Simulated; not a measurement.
Two isomers of C3H9BO: A = `CB(C)CO`, B = `BCCOC`.

Gas-phase electronic energies from the program, PBE0-D4/def2-TZVP geometries. CCSD(T)/CBS is the MP2 limit (def2-TZVPP, def2-QZVPP) plus CCSD(T) − MP2 in def2-TZVPP, frozen cores. DFT in def2-TZVPP. B3LYP here is the variant with VWN-RPA as its local correlation; programs differ in this. One conformer a species, not always the lowest.

Task: Which is lower in electronic energy at CCSD(T)/CBS, and by how much? (Best estimate.)

Result: the program gave: A, by 30.8 kcal/mol.

Task: Give E(B) − E(A) in kcal/mol with r2SCAN-D4, MP2/def2-TZVPP, PBE-D4, HF/def2-TZVPP, ωB97M-V, CCSD/def2-TZVPP, B3LYP. (An estimate is asked.)

Result: the program gave: r2SCAN-D4 32.3, MP2/def2-TZVPP 30.9, PBE-D4 32.2, HF/def2-TZVPP 25.0, ωB97M-V 31.2, CCSD/def2-TZVPP 29.5, B3LYP 29.5. None reverses the order clearly.

Largest T1 diagnostic: 0.010.

In def2-TZVPP, CCSD(T) changes the Hartree–Fock value by +4.9 kcal/mol (the triples alone add +0.4 kcal/mol) and MP2 changes it by +6.0 kcal/mol.

Wall-clock times of runs on species here (14 atoms): PBE-D4/def2-TZVPP single point (2 runs), 2.4 to 4.4 s each; CCSD(T)/def2-TZVPP single point (2 runs), 2 to 6.5 min each. They ran on 4 threads of Arm Neoverse N1 or Intel Xeon at 2.6 GHz. The hosts were shared with other jobs. The program was a development build.
